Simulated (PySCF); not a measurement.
Predicted microwave data (PySCF 2.14.0, PBE0-D3(BJ)/def2-SVP geometry optimisation, gas phase) for one isomer of C6H9P:

| Quantity | Value |
| --- | --- |
| Rotational constants | A = 3143, B = 1726, C = 1256 MHz |
| Dipole components | \|μa\| = 0.46 D, \|μb\| = 0.20 D, \|μc\| = 1.12 D |
| Inertial defect | -51.14 u·Å² |
| κ | -0.50 |

**Question.** Which structure is it? (One computed conformer of each.)
A. `[CH2:1]=[CH:2][P:3]([CH3:4])[C:5]#[C:6][CH3:7]` with C1–C2–P3–C4 24°
B. `[CH:1]#[C:2][P:3]([CH3:4])[C:5](=[CH2:6])[CH3:7]` with C2–P3–C5–C6 -12°

**Answer.** B. It is C#CP(C)C(=C)C, an asymmetric top, point group C1. The candidates at the same level (rigid rotor, commonest isotopes):

| SMILES | A (MHz) | B (MHz) | C (MHz) | μa (D) | μb (D) | μc (D) | Δ (u·Å²) | point group | rotor |
| --- | --- | --- | --- | --- | --- | --- | --- | --- | --- |
| C#CP(C)C(=C)C | 3143 | 1726 | 1256 | 0.46 | 0.20 | 1.12 | -51.14 | C1 | asymmetric top |
| C=CP(C)C#CC | 3956 | 1087 | 959.3 | 0.79 | 0.19 | 1.25 | -65.68 | C1 | near-prolate asymmetric top |

`C=CP(C)C#CC` has B 37 % too low. No structure here is proved a minimum.

Of two timed runs behind this (PBE0-D3(BJ)/def2-SVP geometry optimisation; inputs of 16 atoms), the shorter took 86 s of wall time and the longer 88 s, on one thread of Arm Neoverse V2 (where recorded). Some hosts were shared with other jobs, which can slow a run.
